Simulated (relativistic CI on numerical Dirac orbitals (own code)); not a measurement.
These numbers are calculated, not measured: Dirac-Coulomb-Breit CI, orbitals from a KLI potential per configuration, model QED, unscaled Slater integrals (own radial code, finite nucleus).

Configuration list (outside the closed core [Ne]): 3s2 3p2, 3s2 3p 3d, 3s 3p3, 3s2 3d2, 3p4, 3s 3p2 3d, 3p2 3d2, 3s 3p 3d2, 3p3 3d, 3s2 3d 4s, 3s2 3p 4s, 3s2 3d 4p, 3s2 3p 4p, 3s 3p 3d 4s, 3p3 4s, 3s2 3p 4d, 3s 3p 3d 4p, 3s2 3p 4f, 3p3 4p, 3s 3p2 4s, 3p2 3d 4s, 3s 3p2 4p, 3p2 3d 4p, 3s2 4s2, 3s 3p2 4d, 3s 3p2 4f, 3s2 3p 5s, 3s2 4s 4p, 3s2 3p 5p, 3s2 3p 5d, 3s2 4p2, 3s2 3p 5f, 3s2 3p 5g, 3s 3p 4s2, 3s 3p 4s 4p, 3s2 3p 6s. Levels of other configurations are missing.

At this charge energies of transitions that change n are usually good to better than 1 %, and those within a shell (Δn = 0) to a few per cent.

Outline of the computed level scheme of Hs XCV. Lowest level of each configuration: 3s2 3p2 3P_0 at 0.00 eV; 3s 3p3 3P°_2 at 2745.42 eV; 3s2 3p 3d 3F°_2 at 2780.05 eV; 3s 3p2 3d 3D_1 at 3108.72 eV; 3p4 3P_2 at 5542.49 eV; 3s2 3d2 3F_2 at 5630.91 eV.

Some strong electric-dipole decays among the lowest 45 levels: 3s 3p2 3d 3P_0 → 3s2 3p 3d 3D°_1 (3.6e+14 s⁻¹); 3s2 3d2 3F_2 → 3s2 3p 3d 3D°_1 (2.5e+14 s⁻¹); 3s2 3p 3d 3D°_1 → 3s2 3p2 3P_0 (2.2e+14 s⁻¹); 3s 3p2 3d 3D_1 → 3s 3p3 1P°_1 (2.1e+14 s⁻¹); 3s2 3p 3d 3P°_1 → 3s2 3p2 3P_1 (1.9e+14 s⁻¹); 3s 3p3 1D°_2 → 3s2 3p2 1D_2 (1.8e+14 s⁻¹); 3s2 3p 3d 3P°_0 → 3s2 3p2 3P_1 (1.5e+14 s⁻¹); 3p4 1S_0 → 3s 3p3 1P°_1 (1.5e+14 s⁻¹).

LS names give the leading component of a level, which can be under half, so a name can repeat, a term be missing and a line seem to break the LS rules.

Run time: the calculation behind this took 2 s (wall time) on one thread (processor not recorded).
